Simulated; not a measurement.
Reactions of C₂H₄OS, SMILES `O=CCS`.

Isolated molecules relaxed with PBE0-D4/def2-TZVP; ΔE leaves out vibrations. CBS: MP2 limit from def2 TZ/QZ plus the TZ coupled-cluster correction, frozen cores. This one scheme is used for every species. One conformer a species, not always the lowest.

(1) Order these by ΔE at CCSD(T)/CBS, lowest first. (Estimate.)
A. `O=CCS` + H₂O → `O=CCO` + H₂S
B. `O=CCS` → `CSC=O`
C. `O=CCS` → `SC1CO1`
D. `O=CCS` → `CC(O)=S`
E. `O=CCS` + H–F → `FCS` + `C=O`
F. `O=CCS` + H₂ → `CC=O` + H₂S
G. `O=CCS` + `F[SiH]1CN1` → `F[SiH]1CN1CS` + `C=O`

Largest T1 diagnostic: 0.017, for `CC(O)=S`.

Answers

(1) F (-75.9 kJ/mol), D (-49.6 kJ/mol), B (-33.8 kJ/mol), A (+29.9 kJ/mol), G (+38.5 kJ/mol), E (+79.5 kJ/mol), C (+95.8 kJ/mol).

Wall times of runs on species here: PBE0-D4/def2-TZVP vibrational analysis (13 runs), 0.15 to 99 s each. They ran on 2 to 4 threads of various Arm Neoverse and Intel Xeon processors (where recorded). Some shared hosts; development build.
